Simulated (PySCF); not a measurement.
A series of related compounds: WS2(NH2)2 ([NH2][W]([NH2])(=[S])=[S], H4N2S2W); SMILES [S]=[W](=[S])([Cl])[Cl], Cl2S2W; SMILES [F][W]([F])(=[S])=[S], F2S2W; WS2(OH)2 (SMILES [OH][W]([OH])(=[S])=[S]).

[PySCF 2.14.0 with density-fitted response routines: NMR shieldings at PBE0/pcSseg-1 (def2-TZVP on W)/GIAO; geometry from PBE0-D3(BJ)/def2-SVP; in vacuum; one averaged value for each set of equivalent atoms; single conformer; scalar relativity only through the core potential]

Referencing at the same level of theory: CS2 for $^{33}$S.

How does the $^{33}$S shift change along the series?

Results:


```json
{"compound": "WS2(NH2)2", "change": "ligand (both): Cl to NH2", "δ (ppm)": "1061", "HOMO–LUMO gap (eV)": "4.58"}
{"compound": "WS2Cl2", "change": "base", "δ (ppm)": "1235", "HOMO–LUMO gap (eV)": "4.12"}
{"compound": "WS2F2", "change": "ligand (both): Cl to F", "δ (ppm)": "1082", "HOMO–LUMO gap (eV)": "4.53"}
{"compound": "WS2(OH)2", "change": "ligand (both): Cl to OH", "δ (ppm)": "896", "HOMO–LUMO gap (eV)": "4.43"}
```

W is described by an effective core potential, so it has no shielding of its own here; spin–orbit effects on the atoms bonded to it, which can be large, are absent, and the values of these neighbours are rough.

Time and hardware: 4 timed runs behind this (PBE0/pcSseg-1 W:def2-TZVP NMR shielding; inputs of 5 to 9 atoms) needed 12 to 15 s of wall time each, on one thread (processor not recorded).
